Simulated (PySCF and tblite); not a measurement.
C5H5NS2, numbered as in [CH2:1]=[CH:2][c:3]1[n:4][s:5][cH:6][c:7]1[SH:8].

Conformers came from 90 starts (ETKDG and KDG, MMFF94s, GFN2-xTB); geometries are GFN2-xTB. Energies: PBE0-D3(BJ)/pcSseg-1, with GFN2-xTB thermal terms (modes under about 100 cm⁻¹ blended into free rotors). Symmetry numbers and mirror images are counted. Conformers within 2.5 kcal/mol (GFN2-xTB free energy) were kept, 4 at most. GIAO shieldings: PBE0/pcSseg-1. Shifts are against TMS (¹H), TMS (¹³C), NH3 (¹⁵N) at the same level; of two unlike H on one atom, a is the less shielded. Programs: PySCF with density fitting and tblite.

**Question.** List the conformer-averaged shifts at 298.15 K.

**Answer.** ¹H: 7.86 (H6, 1H), 7.01 (H1a, 1H), 6.99 (H2, 1H), 5.94 (H1b, 1H) ppm. ¹³C: 163.3 (C3), 148.8 (C6), 133.4 (C2), 131.3 (C7), 128.9 (C1) ppm. ¹⁵N: 331.4 (N4) ppm.

**Question.** How do the conformers differ?

**Answer.** Torsions listed: C1–C2–C3–N4, C3–C7–S8–H8. Of a mirror pair one member is shown.
```
conformer       shape  weight %
        1    0°, 180°      48.9
        2      0°, 0°      30.0
        3  145°, -18°      12.1
        4  180°, 180°       9.0
```

```csv
signal,1,2,3,4,average
H1a,7.13,7.26,6.36,6.36,7.01
H1b,5.88,5.94,6.12,6.01,5.94
H2,6.91,6.86,7.30,7.49,6.99
H6,7.77,7.95,8.08,7.78,7.86
C1,128.8,129.9,129.0,126.5,128.9
C2,132.2,130.2,140.9,140.9,133.4
C3,163.7,161.9,165.3,163.4,163.3
C6,148.1,148.7,151.0,150.3,148.8
C7,131.4,131.5,130.9,130.4,131.3
N4,328.0,327.0,343.5,348.9,331.4
```

**Question.** Which signal moves most, for its nucleus, between 250 and 350 K through the change of populations alone?

**Answer.** H1a: 7.03 ppm at 250 K, 7.01 ppm at 298.15 K, 6.98 ppm at 350 K.

The minima are those of GFN2-xTB; planar forms about aryl–S or allylic bonds may be saddles in DFT. Other tautomers (keto or thione forms) aren't considered and may dominate. H on N, O and S are left out: they exchange, and hydrogen bonds move them by several ppm. Unscaled ¹⁵N shifts at such levels can be off by tens of ppm; differences between conformers or isomers are more reliable. Shifts are unscaled: against experiment ¹³C can be off by 15 ppm or more and ¹H by 0.8 ppm.


¹⁵N shifts are against a computed isolated NH3 molecule, about 20 ppm from the liquid.

Conformer gaps in pcSseg-1 on xTB geometries can be 2 kcal/mol off for S=O, P=O and other polar bonds.

Run time: the run behind this (13 atoms in its input) took 4.5 min of wall time on one thread of Intel Xeon at 2.5 GHz. The host was shared, so the time is rough.
